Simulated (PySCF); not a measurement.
**A survey of $^{31}$P NMR shifts**

In vacuum, relativity neglected, single conformer, equivalent nuclei averaged. σ from GIAO-PBE0/pcSseg-1; GFN2-xTB geometry; PySCF 2.14.

Shieldings were converted by a linear fit to measured shifts: $^{31}$P (scatter 18.1 ppm rms vs H3PO4, solution or neat liquid). Occasional misses reach two or three times the rms, and more in compound classes unlike the fitted ones.

Question: Give the $^{31}$P shifts of `P#Cc1ccsc1`.

Answer: 
```csv
compound,environment,δ (ppm)
P#Cc1ccsc1,phosphorus bonded to C,30.3
```

Question: Match the shifts 105.8, 22.7, -12.9, -85.9, -231.5 ppm to `CP1(=O)C=C1`, `CSc1cocp1`, `COCC#P`, `O=[P@]1(C(F)(F)F)C=C[C@H](F)C=C1`, `C#C[SiH2][Si@](N)(P)C#CC`.

Answer: 105.8: CSc1cocp1 (phosphorus bonded to 2 C, in a 5-membered ring); 22.7: COCC#P (phosphorus bonded to C); -12.9: O=[P@]1(C(F)(F)F)C=C[C@H](F)C=C1 (phosphorus bonded to 3 C, O, in a 6-membered ring); -85.9: CP1(=O)C=C1 (phosphorus bonded to 3 C, O, in a 3-membered ring); -231.5: C#C[SiH2][Si@](N)(P)C#CC (phosphorus bonded to Si, 2 H).

Run times: 6 timed runs behind this (PBE0/pcSseg-1 NMR shielding; inputs of 10 to 19 atoms) took 9.4 s to 2.3 min of wall time each (median 19 s), on one thread of Arm Neoverse N1 or Intel Xeon 6975P-C (where recorded). Some hosts were shared with other jobs.
